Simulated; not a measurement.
Question: Charge is removed step by step from the 6d5/2 level of neutral moscovium, starting from [Rn] 5f14 6d(3/2: 4, 5/2: 6) 7s2 7p3. All-electron calculation, Dirac Kohn-Sham, PBE, spin-unpolarised, spherical densities, finite nucleus; open shells fill j = l - 1/2 first; Fermi nuclear charge, rms radius 6.1 fm (estimated from 0.836 A^(1/3) + 0.57 fm). Program: a radial shooting solver on a logarithmic mesh with Libxc functionals. At the starting occupation the eigenvalue is -17.632 eV. Estimate the energy to remove one whole electron from this level, the eigenvalue at the end, and how far E(n) bends from a straight line.

Answer: Delta-SCF 22.983 eV; final eigenvalue -28.610 eV; the deviation from the straight line is -1.375 eV at 0.5 electron removed, the largest on the grid computed. Slater's transition state (half an electron removed) gives 22.915 eV. Integrating minus the eigenvalue over the occupation (Janak's theorem) gives 22.983 eV. The mean slope of the eigenvalue, de/dn, is 11.0 eV per electron.

Time and hardware: 11 timed runs behind this took 0.2 to 0.22 s of wall time each (median 0.2 s), on one thread (processor not recorded).
